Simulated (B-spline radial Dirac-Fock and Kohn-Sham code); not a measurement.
# How the binding energies of Mc add up

System: neutral moscovium, configuration [Rn] 5f14 6d10 7s2 7p3 (predicted ground configuration); nuclear rms radius 6.1036 fm (A = 290).

The computed values come from an atomic code on a B-spline grid: Dirac-Fock ΔSCF + Breit + QED. The model has no electron correlation. Energies are counted from the vacuum level. Subshells whose hole state is unreliable or did not converge are left out.

All terms are in eV, carry their sign (relaxation lowers the binding energy) and add up to the binding energy; ⟨r⟩ is the mean radius of the orbital in the initial state.

```
subshell  −ε (Koopmans)  relaxation     Gaunt  retardation      QED  binding energy  ⟨r⟩ (bohr)
      1s       207016.7     -137.61  -1209.94       114.78  -583.75        205200.1       0.009
      2s        42874.9      -81.20   -172.36        15.16  -113.69         42522.8       0.038
   2p1/2        41818.0      -90.07   -282.65        18.46   -26.93         41436.8       0.029
   2p3/2        29163.3      -76.02   -147.57        40.46   -17.32         28962.9       0.043
      3s        11679.8      -48.20    -38.28         3.80   -24.96         11572.2       0.102
   3p1/2        11154.5      -50.81    -60.28         2.97    -6.37         11040.0       0.094
   3p3/2         8060.3      -43.31    -30.66         8.88    -5.31          7989.9       0.118
   3d3/2         7233.6      -48.11    -24.52         2.66     1.33          7164.9       0.101
   3d5/2         6726.7      -46.04    -17.42         2.87     0.28          6666.4       0.108
      4s         3444.7      -25.84    -10.08         1.00    -7.09          3402.7       0.218
   4p1/2         3182.9      -26.47    -15.86         0.70    -1.60          3139.7       0.214
   4p3/2         2285.9      -22.49     -7.10         2.34    -1.42          2257.2       0.258
   4d3/2         1877.2      -23.31     -4.73         0.41     0.43          1850.0       0.249
   4d5/2         1736.2      -22.34     -2.90         0.50     0.16          1711.6       0.260
   4f5/2         1201.7      -24.18     -0.69        -0.15     0.54          1177.2       0.240
   4f7/2         1160.4      -23.67      0.16        -0.13     0.39          1137.1       0.245
      5s          945.2      -13.11     -2.62         0.23    -2.07           927.7       0.433
   5p1/2          824.3      -13.01     -4.12         0.12    -0.40           806.9       0.439
   5p3/2          564.7      -10.73     -1.55         0.61    -0.35           552.6       0.522
   5d3/2          386.0      -10.20     -0.75         0.05     0.16           375.2       0.550
   5d5/2          349.1       -9.68     -0.29         0.07     0.09           339.3       0.574
   5f5/2          132.4       -8.61      0.29        -0.09     0.15           124.1       0.650
   5f7/2          124.2       -8.36      0.45        -0.08     0.12           116.3       0.665
      6s          197.5       -5.44     -0.52         0.03    -0.52           191.0       0.873
   6p3/2          90.00       -3.70     -0.19         0.11    -0.05           86.17       1.144
   6d3/2          31.36       -2.82      0.01        -0.01     0.05           28.57       1.413
   6d5/2          26.23       -2.52      0.06        -0.01     0.03           23.80       1.509
      7s          23.35       -1.17     -0.05        -0.01    -0.08           22.05       2.092
      7p           7.95       -0.45     -0.03         0.00     0.00            7.48       3.609
```

For the deepest level, K (1s), the Breit terms make up -0.534 % of the binding energy, QED -0.284 % and orbital relaxation -0.067 %.

Spin-orbit splittings: 2p 12473.9 eV, 3p 3050.1 eV, 3d 498.5 eV, 4p 882.4 eV, 4d 138.4 eV, 4f 40.12 eV, 5p 254.3 eV, 5d 35.93 eV.
